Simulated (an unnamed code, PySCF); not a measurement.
Gas-phase reaction R1 + 0.5 R2 → P1, each structure at its B3LYP-D3(BJ)/def2-TZVP stationary point, reached from a drawn start (curvature not checked).
R1: O2Sn (SMILES [O]=[Sn]=[O]), charge 0, multiplicity 1.
P1, O3Sn (SMILES [O]=[Sn]1[O][O]1) (charge 0, multiplicity 1):
```xyz
4

Sn    -0.00022    -0.43630    -0.00155
O     -0.00194    -2.25732    -0.00801
O      0.80694     1.34624    -0.00211
O     -0.80478     1.34739     0.01167
```
R2, O2 (SMILES O=O) (charge 0, multiplicity 3, Z-matrix in Å and degrees):
```
O
O 1 1.2043
```

P less R. No zero-point or thermal terms; singlets are restricted closed shells; open shells are unrestricted; no spin–orbit coupling.

Cores are frozen in the correlated methods. In cc and def2 sets filled d and f shells under p-block atoms count as core. CBS(a, b) extrapolates the correlation energy as X⁻³ and adds the Hartree–Fock energy of set b.

Run with the unnamed code (Gaussian orbitals); PySCF for the D3/D4 terms. All values are computed, each at the level named. Elements past Kr take the def2 small-core potentials, without spin–orbit coupling.

```json
[
 {"level": "B97M-V/def2-TZVPP", "reaction energy (kJ/mol)": "90.0"},
 {"level": "B3LYP-D4/def2-TZVPP", "reaction energy (kJ/mol)": "107.0"},
 {"level": "PBE0-D3(BJ)/def2-TZVPP", "reaction energy (kJ/mol)": "106.8"},
 {"level": "CAM-B3LYP-D4/def2-TZVPP", "reaction energy (kJ/mol)": "105.0"},
 {"level": "MP2/def2-QZVPP", "reaction energy (kJ/mol)": "89.1"},
 {"level": "MP2/CBS(def2-TZVPP, def2-QZVPP)", "reaction energy (kJ/mol)": "86.0"},
 {"level": "SCS-MP2/def2-TZVPP", "reaction energy (kJ/mol)": "77.1"},
 {"level": "CCSD(T)/def2-TZVPP", "reaction energy (kJ/mol)": "82.9"},
 {"level": "CCSD(T)/def2-QZVPP", "reaction energy (kJ/mol)": "?"}
]
```

Task: Complete the blanks.

Result: 
- CCSD(T)/def2-QZVPP, reaction energy (kJ/mol): 78.1

The unnamed code is a first-principles code.
